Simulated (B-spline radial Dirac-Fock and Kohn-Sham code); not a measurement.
# What relativity does to the binding energies of Cm⁴⁸⁺

System: curium as Cm⁴⁸⁺ in the configuration 1s2 2s2 2p6 3s2 3p6 3d10 4s2 4p6 4d10 4f2.

Both columns are ΔSCF binding energies of the configuration average from a radial B-spline solver: non-relativistic Hartree-Fock with a point nucleus, and Dirac-Fock with a finite nucleus and the Coulomb interaction alone, averaged over the two j levels with weights 2j+1.

```
shell  Hartree-Fock (eV)  Dirac-Fock (eV)  shift (eV)  shift (%)
   1s           112610.1         131360.1   +18750.03     +16.65
   2s            21690.7          26923.7    +5233.05     +24.13
   2p            21059.4          22886.8    +1827.38      +8.68
   3s             7203.7           8600.7    +1396.97     +19.39
   3p             6899.0           7452.6     +553.53      +8.02
   3d             6340.7           6334.1       -6.61      -0.10
   4s             3248.3           3707.9     +459.66     +14.15
   4p             3103.2           3294.0     +190.79      +6.15
   4d             2838.1           2852.7      +14.66      +0.52
   4f             2523.2           2494.7      -28.45      -1.13
```

Relativity binds 1s, 2s, 2p, 3s, 3p, 4s, 4p, 4d more strongly, among those listed most of all 2s in relative terms, and 3d, 4f more weakly, because the contracted s and p shells screen the nucleus better.

Values without a named source are computed, but for edge energies of neutral atoms, which are taken from tables.
